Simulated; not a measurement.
All-electron atom: In3+ in [Ar] 3d10 4s2 4p5 4d10 4f1 (not the ground configuration). Method: scalar-relativistic Kohn-Sham, revPBE, spin-polarised, spherical densities, finite nucleus; open shells are filled with parallel spins first (spin-orbit coupling, left out, can overturn this in heavy ions); Fermi nuclear charge, rms radius 4.6156 fm; computed with a radial shooting solver on a logarithmic mesh with Libxc functionals.

Unscreened Slater integrals over Kohn-Sham orbitals (cm^-1). They are taken over the spin-up orbitals. Empty in this configuration: 5s.

integral,value
"F0(4f,4f)",54109
"F2(4f,4f)",26317
"F4(4f,4f)",16776
"F6(4f,4f)",12171
"F0(4f,4d)",72724
"F2(4f,4d)",17093
"F4(4f,4d)",8254.7
"G1(4f,4d)",13984
"G3(4f,4d)",8052.7
"G5(4f,4d)",5508.9
"F0(4f,4p)",73688
"F2(4f,4p)",14019
"G2(4f,4p)",7042.6
"G4(4f,4p)",4617.2
"F0(4f,4s)",73978
"G3(4f,4s)",4792.3
"F0(4f,5s)",66106
"G3(4f,5s)",17865
"F0(4d,4d)",179970
"F2(4d,4d)",90931
"F4(4d,4d)",60037
"F0(4d,4p)",195950
"F2(4d,4p)",98769
"G1(4d,4p)",125250
"G3(4d,4p)",77198
"F0(4d,4s)",201790
"G2(4d,4s)",94097
"F0(4d,5s)",112310
"G2(4d,5s)",16421
"F0(4p,4p)",217040
"F2(4p,4p)",114080
"F0(4p,4s)",225070
"G1(4p,4s)",153140
"F0(4p,5s)",115410
"G1(4p,5s)",8526.6
"F0(4s,4s)",234190
"F0(4s,5s)",116460
"G0(4s,5s)",5777.7
"F0(5s,5s)",92823

Derived for the open shells (J is the average intra-shell exchange parameter used in DFT+U). 4p: J = F2/5 = 22820 cm^-1. 4f: F4/F2 = 0.637, F6/F2 = 0.462, J = (286 F2 + 195 F4 + 250 F6)/6435 = 2151 cm^-1.

Time and hardware: the run behind this took 0.23 s of wall time on one thread of Arm Neoverse V2. The host was shared with other jobs, which can slow a run.
